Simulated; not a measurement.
The numbers below are computed, except where a source is named.
U+, 91 electrons, occupied as [Rn] 5f5 (not the ground configuration). Level of theory: scalar-relativistic Kohn-Sham, r2SCAN, spin-unpolarised, spherical densities, finite nucleus; meta-GGA in the generalised Kohn-Sham scheme; Fermi nuclear charge, rms radius 5.8571 fm (a radial shooting solver on a logarithmic mesh with Libxc functionals). Some entries of the table are withheld. Estimate them.

orbital  occ.  eigenvalue (eV)  <r^2> (bohr^2)
1s          2        -116049.6       0.0002620
2s          2              (1)        0.003912
2p          6        -18066.36        0.003497
3s          2        -5501.125         0.02502
3p          6        -4478.876         0.02684
3d         10        -3587.082         0.02238
4s          2        -1408.997          0.1156
4p          6              (2)          0.1347
4d         10        -733.8070             (3)
4f         14        -373.9717          0.1474
5s          2        -312.4090          0.5008
5p          6        -209.2682             (4)
5d         10         -99.2833          0.8959
6s          2         -49.2641           2.537
6p          6         -25.4678             (5)
5f          5          -3.4467           4.742

Answer. 
(1) 2s eigenvalue (eV): -21734.79
(2) 4p eigenvalue (eV): -1073.819
(3) 4d <r^2> (bohr^2): 0.1473
(4) 5p <r^2> (bohr^2): 0.6363
(5) 6p <r^2> (bohr^2): 3.961

Run time: the run behind this took 0.27 s of wall time on one thread (processor not recorded).
